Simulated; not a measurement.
Reactions of CH₄F₂Si, SMILES `FC(F)[SiH3]`.

Program: an electronic-structure code. Geometries: PBE0-D4/def2-TZVP. ΔE: electronic, gas phase. CCSD(T)/CBS adds triple-zeta CCSD(T) − MP2 to the extrapolated MP2 energy (def2 sets, frozen cores). This one scheme is used for every species, atoms too. Functionals use def2-TZVPP. B3LYP here is the variant with VWN-RPA as its local correlation; programs differ in this. Open shells (•) are unrestricted, without spin–orbit coupling. Spin–orbit coupling would lower the free atoms: a little for C, F, Si. Elements past krypton have def2 core potentials. Bonds to Br, Ga, Sn, Te are less sure, by a few kJ/mol each and by 10 to 20 or more in all where they break to atoms, as the def2 sets lack core-valence functions. Scalar relativity is left out up to krypton. Each species was taken in one conformer, which may not be the lowest. Close contacts that the SMILES don't draw, and that count in the energies: Ga···F 2.17 Å in `FC([SiH3])[O][GaH][Br]`.

| reaction | B3LYP-D4 (kJ/mol) | CCSD/CBS(def2) (kJ/mol) | PBE-D4 (kJ/mol) | ωB97X-V (kJ/mol) | CCSD(T)/CBS(def2) (kJ/mol) |
| --- | --- | --- | --- | --- | --- |
| `FC(F)[SiH3]` + `N=[CH][SnH3]` → `[SiH3]/N=[CH]\[SnH3]` + `FCF` | -71 | -67 | -64 | -62 | -68 |
| `FC(F)[SiH3]` + `[OH][GaH][Br]` → `FC([SiH3])[O][GaH][Br]` + H–F | -4 | -9 | -3 | -4 | -13 |
| `FC(F)[SiH3]` + `C[O][Al]([F])[Cl]` → `C[SiH2]C(F)F` + `[OH][Al]([F])[Cl]` | -98 | -106 | -103 | -99 | -107 |
| `FC(F)[SiH3]` + `OC(F)(F)F` → `FC(F)OC(F)(F)F` + SiH₄ | 16 | 17 | 19 | 9 | 17 |
| `FC(F)[SiH3]` → `C[SiH](F)F` | -460 | -484 | -439 | -456 | -481 |
| `FC(F)[SiH3]` + HBr → `FC([SiH3])Br` + H–F | -6 | -15 | -11 | -1 | -19 |
| `FC(F)[SiH3]` → `FCF` + `[SiH2]` | 200 | 196 | 210 | 215 | 201 |
| `FC(F)[SiH3]` → C• + 2 F• + 4 H• + Si• | 2670 | 2640 | 2722 | 2694 | 2678 |
| `FC(F)[SiH3]` + `CCO` → `CCOC(F)F` + SiH₄ | -26 | -26 | -24 | -33 | -26 |
| `FC(F)[SiH3]` + `O=C[TeH]` → `O=C[Te][SiH3]` + `FCF` | -89 | -94 | -92 | -86 | -96 |

Largest T1 diagnostic: 0.016, for `O=C[TeH]`.

Wall-clock times of runs on species here (2 to 12 atoms): PBE-D4/def2-TZVPP single point (21 runs), 0.2 to 5.5 s each on 2 to 4 threads, plus one NVIDIA H100 GPU for one of the runs; PBE0-D4/def2-TZVP vibrational analysis (16 runs), 0.9 s to 3.2 min each on 2 to 4 threads, plus one NVIDIA H100 GPU for one of the runs. They ran on various AMD EPYC, Arm Neoverse and Intel Xeon processors (where recorded). Some hosts and some GPUs were shared with other jobs. The program was a development build.
